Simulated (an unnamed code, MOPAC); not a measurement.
Gas-phase reaction in SMILES: NC1CC1 + H+ -> [NH3+]C1CC1 (at N, the best of the heteroatom sites tried; carbon was not tried)

Wanted: proton affinity (enthalpy at 298 K), in kcal/mol. Positive where the reaction releases energy. Terms: frozen cores in correlated levels; no dispersion term unless named; non-relativistic; no spin-orbit coupling. CBS(X,Y): correlation extrapolated as X^-3; Hartree-Fock from the larger set. The bracket is a focal-point correction in the basis named. First-principles rows: single points at B3LYP-D3(BJ) geometries (unnamed code), with unscaled harmonic terms from B3LYP/6-31G* at its own minima. Semi-empirical rows: MOPAC heats of formation at their own minima for 298 K, the proton's as measured.

```json
[
 {"species": "NC1CC1", "coefficient": "+1", "E at HF/STO-3G (unnamed code), Eh": "-169.97768", "E at PBE0/def2-TZVPD (unnamed code), Eh": "-173.10499", "H(298 K) - E, kcal/mol": "65.59", "heat of formation at PM6 (MOPAC), kcal/mol": "17.09"},
 {"species": "H+", "coefficient": "+1", "E at HF/STO-3G (unnamed code), Eh": "0.00000", "E at PBE0/def2-TZVPD (unnamed code), Eh": "0.00000", "H(298 K) - E, kcal/mol": "1.48", "heat of formation at PM6 (MOPAC), kcal/mol": "365.69"},
 {"species": "[NH3+]C1CC1", "coefficient": "-1", "E at HF/STO-3G (unnamed code), Eh": "-170.40780", "E at PBE0/def2-TZVPD (unnamed code), Eh": "-173.46144", "H(298 K) - E, kcal/mol": "74.99", "heat of formation at PM6 (MOPAC), kcal/mol": "163.42"}
]
```

Coupled cluster (unnamed code) is a level with limits of its own, used here on species with T1 under 0.025 (0.045 for open shells) and stable references: RI-MP2/CBS(cc-pVTZ,cc-pVQZ)+[CCSD(T)-MP2]/cc-pVTZ. Value to compare with, RI-MP2/CBS(cc-pVTZ,cc-pVQZ)+[CCSD(T)-MP2]/cc-pVTZ (unnamed code): 215.0 kcal/mol. 1 Eh = 627.5095 kcal/mol.

Question: Work the quantity out at each level, and compare with RI-MP2/CBS(cc-pVTZ,cc-pVQZ)+[CCSD(T)-MP2]/cc-pVTZ (unnamed code).

Answer: 
- HF/STO-3G: the sum of coefficient times E is 0.43012 Eh, or 269.90 kcal/mol; the thermal terms add -7.92. Result: 262.0 kcal/mol. Its difference against RI-MP2/CBS(cc-pVTZ,cc-pVQZ)+[CCSD(T)-MP2]/cc-pVTZ (unnamed code) is 47.0 kcal/mol.
- PBE0/def2-TZVPD: the sum of coefficient times E is 0.35645 Eh, or 223.68 kcal/mol; the thermal terms add -7.92. Result: 215.8 kcal/mol. Its difference against RI-MP2/CBS(cc-pVTZ,cc-pVQZ)+[CCSD(T)-MP2]/cc-pVTZ (unnamed code) is 0.8 kcal/mol.
- PM6: the sum of coefficient times heat of formation is 219.36 kcal/mol; it needs no thermal term. Its difference against RI-MP2/CBS(cc-pVTZ,cc-pVQZ)+[CCSD(T)-MP2]/cc-pVTZ (unnamed code) is 4.4 kcal/mol.
